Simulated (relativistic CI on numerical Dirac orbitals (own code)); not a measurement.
**Sensitivity of the levels of Th71+ to α and to the nuclear radius**

Calculated at this level of theory: Dirac-Coulomb-Breit CI, KLI orbitals optimised for each configuration, derivatives by finite differences, unscaled Slater integrals, QED left out (own radial code, finite nucleus).

Configuration list (outside the closed core [Ne]): 3s²3p⁶3d, 3s²3p⁵3d², 3s3p⁶3d², 3s²3p⁶4s, 3s²3p⁶4p, 3p⁶3d³, 3p⁵3d⁴. Double excitations out of closed p, d and f shells are left out; levels of such configurations are missing from the list, as are those of other unlisted configurations, and high levels can miss mixing partners.

With x = (α/α₀)² − 1 an excitation energy changes as ω = ω₀ + qx; K = 2q/ω₀ is the relative enhancement. Terms are leading LS components, so labels can repeat. The field-shift factor is F = δν/δ⟨r²⟩ for the transition from the lowest level.

Lowest level 3s²3p⁶3d ²D3/2.

| Level | ω₀ (cm⁻¹) | q (cm⁻¹) | K | F (GHz/fm²) |
| --- | --- | --- | --- | --- |
| 3s²3p⁶3d ²D5/2 | 1548897 | 1.597e+06 | 2.06 | 96.4 |
| 3s²3p⁵3d² ⁴D°3/2 | 2663624 | 248700 | 0.187 | 85.9 |
| 3s²3p⁵3d² ⁴D°1/2 | 2706080 | 280500 | 0.207 | 87.9 |
| 3s²3p⁵3d² ⁴F°5/2 | 2737509 | 247100 | 0.181 | 86.9 |
| 3s²3p⁵3d² ²G°7/2 | 2751993 | 228200 | 0.166 | 86.1 |
| 3s²3p⁵3d² ²P°3/2 | 3012721 | 278300 | 0.185 | 90.2 |
| 3s²3p⁵3d² ⁴D°5/2 | 4146457 | 1.834e+06 | 0.885 | 181 |
| 3s²3p⁵3d² ⁴G°9/2 | 4184774 | 1.813e+06 | 0.867 | 182 |
| 3s²3p⁵3d² ⁴F°7/2 | 4226285 | 1.83e+06 | 0.866 | 183 |
| 3s²3p⁵3d² ⁴D°3/2 | 4272657 | 1.845e+06 | 0.864 | 182 |
| 3s²3p⁵3d² ⁴P°5/2 | 4288381 | 1.834e+06 | 0.855 | 183 |
| 3s²3p⁵3d² ²H°11/2 | 4296241 | 1.802e+06 | 0.839 | 183 |
| 3s²3p⁵3d² ²G°7/2 | 4315099 | 1.82e+06 | 0.844 | 183 |
| 3s²3p⁵3d² ²S°1/2 | 4391462 | 1.842e+06 | 0.839 | 183 |
| 3s²3p⁵3d² ²F°7/2 | 4434394 | 1.833e+06 | 0.827 | 185 |
| 3s²3p⁵3d² ⁴D°5/2 | 4453471 | 1.841e+06 | 0.827 | 186 |
| 3s²3p⁵3d² ²G°9/2 | 4482937 | 1.823e+06 | 0.813 | 185 |
| 3s²3p⁵3d² ⁴S°3/2 | 4494445 | 1.855e+06 | 0.826 | 186 |
| 3s²3p⁵3d² ²D°3/2 | 4688435 | 1.876e+06 | 0.8 | 167 |
| 3s²3p⁵3d² ²F°5/2 | 4753133 | 1.844e+06 | 0.776 | 185 |
| 3s²3p⁵3d² ²P°1/2 | 4812722 | 1.843e+06 | 0.766 | 177 |
| 3s²3p⁵3d² ⁴G°11/2 | 5725410 | 3.392e+06 | 1.18 | 278 |
| 3s²3p⁵3d² ²D°5/2 | 5816083 | 3.419e+06 | 1.18 | 279 |

At this charge energies of transitions that change n are usually good to better than 1 %, and those within a shell (Δn = 0) to a few per cent.
